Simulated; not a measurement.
Task: Coulomb parameter of the 5f shell of neutral mendelevium in the model configuration [Rn] 5f12 7s2 7p1, as a second difference U = [E(n + 0.5) + E(n - 0.5) - 2 E(n)] / (0.5)^2 with all orbitals relaxed. "Bare": the charge of the atom changes with n. "Screened": the 7p shell takes up the change at fixed total charge, which measures U(5f,5f) + U(7p,7p) - 2 U(5f,7p). All-electron calculation, scalar-relativistic Kohn-Sham, LDA (Slater exchange, Perdew-Wang correlation), spin-unpolarised, spherical densities, point nucleus. Program: a radial shooting solver on a logarithmic mesh with Libxc functionals. Estimate both.

Result: U(bare) = 12.407 eV, U(screened by 7p) = 6.865 eV, against the Slater integral F0(5f,5f) = 23.824 eV with frozen orbitals. The step up makes a negative ion, whose loosely bound charge lowers the bare value.

Cost: 5 timed runs behind this needed 0.21 to 0.22 s of wall time each (median 0.22 s), on one thread (processor not recorded).
